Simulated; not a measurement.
C₄H₅Si, charge +1, singlet, geometry from GFN2-xTB (a state made from the parent by changing its charge); CCSD(T)/STO-3G.

Here is a job for the program.
Input:
```yaml
crystal:
  periodic: [false, false, false]
  atoms:
    - {symbol: C, position_ang: [0.21717987, -0.91449073, -0.59601318]}
    - {symbol: C, position_ang: [-0.92228953, -1.40677613, -0.29209703]}
    - {symbol: C, position_ang: [-1.35098049, 0.04650264, -0.27540255]}
    - {symbol: C, position_ang: [-0.59871483, 1.03462980, 0.25880565]}
    - {symbol: Si, position_ang: [1.21657692, 0.45676044, 0.37111986]}
    - {symbol: H, position_ang: [-1.56751775, -2.25784208, -0.31477728]}
    - {symbol: H, position_ang: [-2.30619325, 0.20480184, -0.76405178]}
    - {symbol: H, position_ang: [-0.96352149, 2.05258159, 0.23580787]}
    - {symbol: H, position_ang: [2.06567927, 1.22453648, -0.52124723]}
    - {symbol: H, position_ang: [1.66830616, -0.17791733, 1.59683304]}
basis:
  gaussian:
    orbitals: STO-3G
total_charge: 1
magnetization: {spin_polarized: false}
correlation: {method: ccsd_t, electrons: outside_noble_gas}
accuracy: high
```

It wrote (shortened):

```
Functional definition: HF
740 factors; integrals over basis functions are off by at most 4.1e-9 eV
mean field evaluation 1: about -11910.9568 eV, gradient 1.6e1 eV
mean field evaluation 2: about -11911.0864 eV, gradient 1.6e1 eV
mean field evaluation 4: about -11912.2032 eV, gradient 2.3e0 eV
mean field evaluation 8: about -11912.2344 eV, gradient 1.0e-4 eV
mean field evaluation 16: about -11910.9568 eV, gradient 1.6e1 eV
mean field -11912.23343171 eV, -437.7665042137 hartree, gradient 2.3e-8 eV, S^2 0.000000; 0 other end points of the search recorded, 0 dependent functions left out; unrestricted orbitals would lower it
9 core orbitals not correlated
reference -11912.23343171 eV, -437.7665042137 hartree; 12, 12 occupied and 13, 13 virtual orbitals, 740 factors
second order -7.79787900 eV of doubles, -0.00000000 eV of singles
cycle   1  -8.68429853 eV  change   -8.9e-1 eV  update   1.1e-1
cycle   2  -9.27482578 eV  change   -5.9e-1 eV  update   4.5e-2
cycle   3  -9.40774905 eV  change   -1.3e-1 eV  update   1.8e-2
cycle   4  -9.42382487 eV  change   -1.6e-2 eV  update   6.9e-3
cycle   5  -9.42208705 eV  change    1.7e-3 eV  update   2.0e-3
cycle   6  -9.42111506 eV  change    9.7e-4 eV  update   8.6e-4
cycle   7  -9.42108151 eV  change    3.4e-5 eV  update   3.3e-4
cycle   8  -9.42117491 eV  change   -9.3e-5 eV  update   1.1e-4
cycle   9  -9.42114863 eV  change    2.6e-5 eV  update   4.4e-5
cycle  10  -9.42114837 eV  change    2.6e-7 eV  update   1.4e-5
cycle  11  -9.42115242 eV  change   -4.0e-6 eV  update   5.0e-6
cycle  12  -9.42115351 eV  change   -1.1e-6 eV  update   2.3e-6
cycle  13  -9.42115403 eV  change   -5.2e-7 eV  update   9.9e-7
cycle  14  -9.42115300 eV  change    1.0e-6 eV  update   4.3e-7
cycle  15  -9.42115238 eV  change    6.2e-7 eV  update   1.8e-7
cycle  16  -9.42115219 eV  change    1.9e-7 eV  update   9.0e-8
cycle  17  -9.42115224 eV  change   -5.7e-8 eV  update   5.2e-8
cycle  18  -9.42115225 eV  change   -2.8e-9 eV  update   3.1e-8
cycle  19  -9.42115221 eV  change    3.2e-8 eV  update   1.9e-7
cycle  20  -9.42115220 eV  change    1.6e-8 eV  update   7.4e-8
cycle  21  -9.42115217 eV  change    2.6e-8 eV  update   2.9e-8
cycle  22  -9.42115217 eV  change    2.8e-9 eV  update   1.1e-8
cycle  23  -9.42115217 eV  change    3.4e-9 eV  update   4.5e-9
cycle  24  -9.42115217 eV  change  -1.1e-10 eV  update   1.9e-9
perturbative correction -0.23480121 eV, -0.0086287855 hartree
Total energy: -11921.88938509 eV, -438.1213539553 hartree
```
